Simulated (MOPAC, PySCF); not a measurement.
[Y(OCH3)2(Br)], neutral singlet in the gas phase. 

Cartesian coordinates (Å):
```xyz
12

Y      0.0614    -0.1571     0.0540
O      0.1088    -0.4119    -1.9444
C      0.1189    -0.6379    -3.3264
H     -0.3492    -1.6113    -3.5784
H      1.1562    -0.6512    -3.7179
H     -0.4343     0.1581    -3.8648
O      0.1681    -1.8013     1.2143
C      0.2129    -2.9484     2.0164
H      0.0234    -2.7007     3.0805
H      1.2052    -3.4391     1.9530
H     -0.5487    -3.6887     1.6974
Br    -0.2460     2.2685     1.1237
```
Charge 0, multiplicity 1.

All levels are single points at this geometry (TPSS-D3(BJ)/def2-SVP); Pople sets use spherical d functions. Orbital energies aren't observables, and empty levels follow the basis.

PM7 in MOPAC gives gap (eV) = 10.81.

Problem. Estimate the gap (eV) from each of these levels: B3LYP-D3(BJ)/def2-TZVP in PySCF; PBE-D3(BJ)/def2-TZVP in PySCF; TPSSh-D3(BJ)/def2-TZVP in PySCF; B3LYP/6-311+G** (LANL2DZ on Br, Y) in PySCF; B3LYP/6-31G* (LANL2DZ on Y) in PySCF; B3LYP/LANL2DZ in PySCF; BP86/6-31G* (LANL2DZ on Y) in PySCF; M06-2X/6-31G* (LANL2DZ on Y) in PySCF; PBE/6-31G* (LANL2DZ on Y) in PySCF; SVWN5/6-31G* (LANL2DZ on Y) in PySCF; HF/6-31G* (LANL2DZ on Y) in PySCF; PM6 in MOPAC.

Solution. 
| level | gap (eV) |
|---|---|
| B3LYP-D3(BJ)/def2-TZVP in PySCF | 5.08 |
| PBE-D3(BJ)/def2-TZVP in PySCF | 3.52 |
| TPSSh-D3(BJ)/def2-TZVP in PySCF | 4.72 |
| B3LYP/6-311+G** (LANL2DZ on Br, Y) in PySCF | 4.85 |
| B3LYP/6-31G* (LANL2DZ on Y) in PySCF | 4.79 |
| B3LYP/LANL2DZ in PySCF | 4.80 |
| BP86/6-31G* (LANL2DZ on Y) in PySCF | 3.43 |
| M06-2X/6-31G* (LANL2DZ on Y) in PySCF | 7.22 |
| PBE/6-31G* (LANL2DZ on Y) in PySCF | 3.28 |
| SVWN5/6-31G* (LANL2DZ on Y) in PySCF | 3.22 |
| HF/6-31G* (LANL2DZ on Y) in PySCF | 10.93 |
| PM6 in MOPAC | 8.52 |
